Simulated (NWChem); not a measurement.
# C$_{4}$H$_{5}$FO; SMILES C[C@@]1(F)C=CO1

```xyz
11

C      1.1500     1.2468    -0.0048
C     -0.0418     0.3359    -0.0668
F     -1.1765     1.0644     0.0144
C     -0.0663    -0.8145    -1.0511
C      0.0012    -1.6015     0.0281
O     -0.0139    -0.6442     1.0128
H      1.1410     1.9297    -0.8662
H      1.1012     1.8406     0.9194
H      2.0791     0.6632    -0.0155
H     -0.0840    -0.9178    -2.1316
H      0.0892    -2.6602     0.2824
```
Atoms are numbered in this order, from 1.

Level: PBE0/def2-SVP (NWChem), optimised geometry, unscaled harmonic frequencies. 

```tsv
frequency (cm⁻¹)	IR intensity (km/mol)
236	5.7
254	2.2
328	2.9
391	1.1
468	3.7
631	16.6
704	28.6
714	28.6
868	47.6
933	9.3
940	9.0
980	8.6
1050	50.2
1092	3.6
1151	61.9
1252	125.9
1314	67.5
1340	97.0
1406	55.2
1446	6.1
1457	3.3
1667	29.7
3077	3.9
3180	3.1
3199	3.7
3250	4.1
3323	2.6
```

The zero-point energy is 52.4 kcal/mol and the thermal correction to the enthalpy at 298.15 K (with zero-point energy) comes out as 56.4 kcal/mol. The heat capacity Cv comes out as 20.0 cal/(mol K). The entropy at 298.15 K and 1 atm (symmetry number 1) is 73.6 cal/(mol K) and the dipole moment comes out as 2.18 D.

Rigid rotor and harmonic oscillator.
